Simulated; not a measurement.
A set of 12 reactions (hydrogenolysis), with CCSD(T)/CBS values in kJ/mol:

| reaction | ΔE |
| --- | --- |
| `CC1(Cl)CB1F` + H₂ → `FB1CC1Cl` + CH₄ | -53.3 |
| `C[O][Al]([NH2])[NH2]` + H₂ → `[NH2][AlH][NH2]` + CH₃OH | 106.6 |
| `F[Si](F)(F)F` + H₂ → `F[SiH](F)F` + H–F | 123.4 |
| `[SiH3][SiH]1O[SiH2][SiH2]1` + H₂ → `O1[SiH2][SiH2][SiH2]1` + SiH₄ | -17.2 |
| `BC([SiH3])B[SiH3]` + H₂ → `BC(B)[SiH3]` + SiH₄ | -35.3 |
| `[CH3][GeH]([F])[SiH2]F` + H₂ → `[CH3][GeH2][F]` + `F[SiH3]` | -18.4 |
| `O[Si](F)(Cl)CS` + H₂ → `O[SiH](F)CS` + HCl | 92.3 |
| `N=C1OC1N` + H₂ → `N=C1CO1` + NH₃ | -43.2 |
| `FC[C@@H](F)[C@@H](F)OC(F)F` + H₂ → `FCC(F)CF` + `OC(F)F` | -74.5 |
| `[GaH2][CH]1C[CH2][GeH2]1` + H₂ → `C1[CH2][GeH2][CH2]1` + `[GaH3]` | -7.5 |
| `[OH][GeH2][O][SiH3]` + H₂ → `[SiH3][O][GeH3]` + H₂O | 22.8 |
| `[CH3][Ge][F]` + H₂ → `[F][GeH]` + CH₄ | -15.4 |

Computed with an electronic-structure code on PBE0-D4/def2-TZVP structures; ΔE is electronic, products minus reactants. CBS: MP2 limit from def2 TZ/QZ plus the TZ coupled-cluster correction, frozen cores. This one scheme is used for every species. Functionals use def2-TZVPP. B3LYP here is the variant with VWN-RPA as its local correlation; programs differ in this. For Ga, Ge outer-core shells are correlated without core-valence functions, which leaves a few kJ/mol of doubt a bond. Scalar relativity is left out up to krypton. Each species was taken in one conformer, which may not be the lowest.

Give the mean, mean absolute and largest difference (level minus CCSD(T)/CBS, kJ/mol) for: PBE-D4, r2SCAN-D4, PBE0-D4, ωB97X-V, ωB97M-V, r2SCAN, PBE0, B3LYP, HF/def2-TZVPP, SCS-MP2/def2-TZVPP, CCSD/def2-TZVPP, CCSD(T)/def2-TZVPP, HF/CBS(def2), CCSD/CBS(def2). (An estimate is asked.)

The program gave:
| level | mean | mean absolute | largest |
| --- | --- | --- | --- |
| PBE-D4 | 3.5 | 7.4 | 18.8 |
| r2SCAN-D4 | 4.3 | 6.3 | 14.3 |
| PBE0-D4 | -0.8 | 5.8 | -10.8 |
| ωB97X-V | -2.5 | 4.1 | -16.2 |
| ωB97M-V | -2.0 | 4.0 | -14.0 |
| r2SCAN | 2.6 | 5.4 | 13.1 |
| PBE0 | -6.2 | 7.1 | -19.3 |
| B3LYP | -10.2 | 10.9 | -26.6 |
| HF/def2-TZVPP | -22.7 | 23.3 | -46.3 |
| SCS-MP2/def2-TZVPP | -2.8 | 4.8 | -10.8 |
| CCSD/def2-TZVPP | -6.7 | 6.7 | -13.8 |
| CCSD(T)/def2-TZVPP | -1.8 | 3.0 | -6.4 |
| HF/CBS(def2) | -22.8 | 23.9 | -47.5 |
| CCSD/CBS(def2) | -4.8 | 4.8 | -8.5 |

The largest T1 diagnostic in the set is 0.016, for `N=C1OC1N` (customary mark 0.02).

CCSD(T)/CBS is a level of theory with its own doubt, and the functionals carry their triple-zeta basis error, so these figures describe this set and don't rank the functionals.

Wall times of runs on species here (2 to 15 atoms): PBE0-D4/def2-TZVPP single point (35 runs), 0.05 to 7 s each on 2 to 4 threads, plus one NVIDIA H100 GPU for 2 of the runs; B97M-V/def2-TZVPP single point (28 runs), 0.15 to 15 s each on 2 to 4 threads, plus one NVIDIA H100 GPU for 2 of the runs; wB97M-V/def2-TZVPP single point (35 runs), 0.15 to 20 s each on 2 to 4 threads, plus one NVIDIA H100 GPU for 2 of the runs; PBE0-D4/def2-TZVP vibrational analysis (28 runs), 0.15 s to 3.9 min each on 2 to 4 threads, plus one NVIDIA H100 GPU for 2 of the runs. They ran on various AMD EPYC, Arm Neoverse and Intel Xeon processors (where recorded). Some hosts and some GPUs were shared, and the program was a development build.
